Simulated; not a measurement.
Polarisabilities and homonuclear dispersion coefficients (atomic units). Method: scalar-relativistic Kohn-Sham, LDA (Slater exchange, VWN5 correlation), spin-polarised, spherical densities, finite nucleus; open shells are filled with parallel spins first (spin-orbit coupling, left out, can overturn this in heavy ions); Fermi nuclear charge, rms radius of each element as measured or else 0.836 A^(1/3) + 0.57 fm; computed with a radial shooting solver on a logarithmic mesh with Libxc functionals. Response by self-consistent Sternheimer equations with the Hartree and adiabatic LDA kernel, the relativistic mass of each level held fixed and spin-orbit coupling left out. For heavy and open-shell atoms this level of theory can miss by tens of per cent. "Uncoupled" leaves out the induced potential. Quadrupole and octupole values are given only where no p, d or f shell is open.

| species | configuration | alpha1 (bohr^3) | alpha1, uncoupled | alpha2 (bohr^5) | alpha3 (bohr^7) | C6 | C8 | recommended alpha1 |
|---|---|---|---|---|---|---|---|---|
| Ra+ | [Rn] 7s1 | 94.58 | 127.4 | 2670 | 29820 | 1055 | 103100 | - |
| Cs2+ | [Kr] 4d10 5s2 5p5 | 11.70 | 19.70 | - | - | 85.38 | - | - |
| As+ | [Ar] 3d10 4s2 4p2 | 16.42 | 25.26 | - | - | 99.30 | - | - |
| Rb | [Kr] 5s1 | 279.5 | 326.7 | 7193 | 231800 | 3882 | 560500 | 319.8 +/- 0.3 |
| Tb+ | [Xe] 4f9 6s1 | 65.72 | 108.7 | - | - | 543.6 | - | - |

Recommended values: Schwerdtfeger and Nagle, table of static dipole polarisabilities (2023 update), measured or computed.

Timing: 5 timed runs behind this took 1.7 to 3.7 s of wall time each (median 3.2 s), on one thread (processor not recorded).
